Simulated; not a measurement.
Someone proposes this structure and relaxes it. Cl2Cu2, start arrangement: butterfly, atoms in the order Cu-Cl-Cu-Cl.

```xyz
4

Cu     0.0000     1.1736    -0.5046
Cl     1.7603     0.0000     0.5046
Cu     0.0000    -1.1736    -0.5046
Cl    -1.7603     0.0000     0.5046
```
Charge 0, spin multiplicity 1.

Does this structure survive relaxation with PBE0-D3(BJ)/def2-TZVP, restricted, and what comes out?

After 5 energy evaluations the energy has fallen by 16.6 kcal/mol and the butterfly has flattened to a planar ring with 4 bonds (2 Cl with 2 neighbours, 2 Cu with 2 neighbours). Against the start: the same four Cu–Cl bonds, none broken or formed; the Cu1–Cu3 distance across the ring (2.35 → 2.42 Å) is not counted as a bond. The end point (D2h): minimum.

Final geometry:
```xyz
4

Cu     0.0000     1.2085    -0.0018
Cl     1.9090     0.0000     0.0018
Cu     0.0000    -1.2085    -0.0018
Cl    -1.9090     0.0000     0.0018
```

Bonds are judged by distance (1.2 times the sum of covalent radii, 1.32 for bridging hydrogen, 1.5 where pieces are held stiffly; atoms across a flat four-ring of two O, N, S or halogen bridges, and doubly bridged s-block atoms, are not joined).
